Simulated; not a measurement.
## Molecular dynamics of Cl₂F₂H₂NTa

input.yaml

```yaml
crystal:
  periodic: [false, false, false]
  atoms:
    - { symbol: Ta, position_ang: [-0.012981, -0.00962, 0.040473] }
    - { symbol: F, position_ang: [1.87561, -0.006356, 0.047494] }
    - { symbol: Cl, position_ang: [-0.066078, 0.125248, 2.386781] }
    - { symbol: F, position_ang: [0.027886, 0.218083, -1.844502] }
    - { symbol: "N", position_ang: [-1.03012, 1.672515, 0.015406] }
    - { symbol: H, position_ang: [-1.352793, 2.17991, 0.843846] }
    - { symbol: H, position_ang: [-1.248143, 2.166036, -0.857559] }
    - { symbol: Cl, position_ang: [-1.268381, -1.955117, -0.09194] }
basis:
  gaussian: { orbitals: def2-SVP }
hamiltonian:
  xc: pbe
md:
  timestep: 1.0
  n_steps: 500
  ensemble: nvt_nose_hoover
  temperature: 500.0
  initial_velocities: maxwell_boltzmann
  seed: 969509
  temperature_schedule:
    - { n_steps: 125, end_temperature: 500.0 }
    - { n_steps: 375, end_temperature: 1000.0 }
```

Command:

```bash
$ dft run input.yaml --threads 4 --pin off --max-ram 5120MiB --backend cpu --events-out ev --progress --plain --runs-dir out
```

It starts from a relaxed structure.

Output, in part (step lines, the closing report, with atoms numbered from 0):

```
md step     0: t =     0.00 fs  T =   500.0 K (target 500.0 K)  F+E_penalty+E_count = -33532.36398895 eV  E_kin = 0.387780 eV  conserved = -33531.97620896 eV  (31 SCF iters)
md step     1: t =     1.00 fs  T =   485.5 K (target 500.0 K)  F+E_penalty+E_count = -33532.35135344 eV  E_kin = 0.376567 eV  conserved = -33531.97478721 eV  (32 SCF iters)
md step     2: t =     2.00 fs  T =   462.4 K (target 500.0 K)  F+E_penalty+E_count = -33532.33185324 eV  E_kin = 0.358652 eV  conserved = -33531.97320377 eV  (32 SCF iters)
md step     3: t =     3.00 fs  T =   458.2 K (target 500.0 K)  F+E_penalty+E_count = -33532.32874123 eV  E_kin = 0.355363 eV  conserved = -33531.97338901 eV  (32 SCF iters)
md step     4: t =     4.00 fs  T =   469.7 K (target 500.0 K)  F+E_penalty+E_count = -33532.33934572 eV  E_kin = 0.364303 eV  conserved = -33531.97506678 eV  (32 SCF iters)
md step     5: t =     5.00 fs  T =   468.3 K (target 500.0 K)  F+E_penalty+E_count = -33532.33920268 eV  E_kin = 0.363156 eV  conserved = -33531.97608829 eV  (33 SCF iters)
md step     6: t =     6.00 fs  T =   439.6 K (target 500.0 K)  F+E_penalty+E_count = -33532.31529980 eV  E_kin = 0.340902 eV  conserved = -33531.97446154 eV  (33 SCF iters)
md step     7: t =     7.00 fs  T =   412.0 K (target 500.0 K)  F+E_penalty+E_count = -33532.29202088 eV  E_kin = 0.319517 eV  conserved = -33531.97259674 eV  (33 SCF iters)
[... lines left out ...]
md step   497: t =   497.00 fs  T =   453.4 K (target 995.3 K)  F+E_penalty+E_count = -33531.26724228 eV  E_kin = 0.351623 eV  conserved = -33531.96944581 eV  (34 SCF iters)
md step   498: t =   498.00 fs  T =   446.0 K (target 996.7 K)  F+E_penalty+E_count = -33531.25824181 eV  E_kin = 0.345884 eV  conserved = -33531.96792169 eV  (33 SCF iters)
md step   499: t =   499.00 fs  T =   468.8 K (target 998.0 K)  F+E_penalty+E_count = -33531.27315751 eV  E_kin = 0.363619 eV  conserved = -33531.96689491 eV  (34 SCF iters)
md step   500: t =   500.00 fs  T =   539.2 K (target 999.3 K)  F+E_penalty+E_count = -33531.32691828 eV  E_kin = 0.418184 eV  conserved = -33531.96809209 eV  (34 SCF iters)
Total energy: -33531.32698039 eV, -1232.2535381797 hartree
Atom 0 at     0.076864    -0.111699     0.059740 Å, force    -1.615370     3.953467    -0.847157 eV/Å
Atom 1 at     1.807420     0.796017    -0.054482 Å, force    -0.780791    -1.556205     0.273464 eV/Å
Atom 2 at    -0.222240     0.217813     2.411885 Å, force     0.344808    -0.459046    -0.827595 eV/Å
Atom 3 at    -0.108414     0.308751    -1.835216 Å, force     0.497270    -1.022786     0.890288 eV/Å
Atom 4 at    -1.013195     1.586763    -0.017792 Å, force     0.927205    -1.536499    -2.463675 eV/Å
Atom 5 at    -1.457449     2.121720     0.687764 Å, force    -0.594352     0.669211     1.344069 eV/Å
Atom 6 at    -1.149543     1.980423    -1.001419 Å, force     0.143560    -0.600562     1.509326 eV/Å
Atom 7 at    -1.467740    -1.964425    -0.144071 Å, force     1.077671     0.552420     0.121280 eV/Å
Dipole moment:    -0.071187     0.166064     0.041911 e Å
```

The steps, from the saved trajectory:

```
time (fs)  T (K)  potential energy less start (eV)  conserved less start (meV/atom)
        0    500                             0.000                             0.00
       16    324                             0.141                             0.42
       32    201                             0.238                             0.14
       48    110                             0.315                             0.31
       64    101                             0.327                             0.15
       80    243                             0.239                             0.35
       96    504                             0.080                             0.18
      112    545                             0.115                             0.58
      128    460                             0.226                             0.03
      144    217                             0.442                             0.59
      160    232                             0.442                             0.13
      176    355                             0.372                             0.39
      192    393                             0.365                             0.42
      208    581                             0.249                             0.51
      224    787                             0.122                             0.24
      240    540                             0.341                             0.65
      256    325                             0.518                             0.08
      272    285                             0.569                             0.58
      288    468                             0.452                             0.54
      304    753                             0.280                             0.47
      320    867                             0.254                             0.65
      336    789                             0.367                             0.61
      352    636                             0.526                             0.31
      368    408                             0.739                             0.59
      384    377                             0.793                             0.88
      400    616                             0.648                             0.30
      416    950                             0.468                             1.30
      432   1166                             0.378                             0.72
      448    924                             0.631                             0.88
      464    978                             0.632                             0.83
      480    552                             0.993                             0.68
      496    457                             1.090                             0.57
```

All steps were run. The conserved energy stayed within 1.5 meV per atom of its start (net change 1 meV per atom), so the integration is sound. The schedule's set-point averaged 833 K over the second half and the system 662 K, so it lags behind the ramp. A run of 0.5 ps of so small a system gives no equilibrium averages.

The same pairs are bonded in the first frame and the last. Pairs count as bonded within 1.25 times the sum of covalent radii (0.12 Å more for H–H).

Last frame:

```xyz
8
Properties=species:S:1:pos:R:3
Ta 0.077 -0.112 0.060
F 1.807 0.796 -0.054
Cl -0.222 0.218 2.412
F -0.108 0.309 -1.835
N -1.013 1.587 -0.018
H -1.457 2.122 0.688
H -1.149 1.980 -1.001
Cl -1.468 -1.964 -0.144
```

The run took 13 min on 4 threads of Arm Neoverse V2 (shared host), peak memory 0.19 GiB.
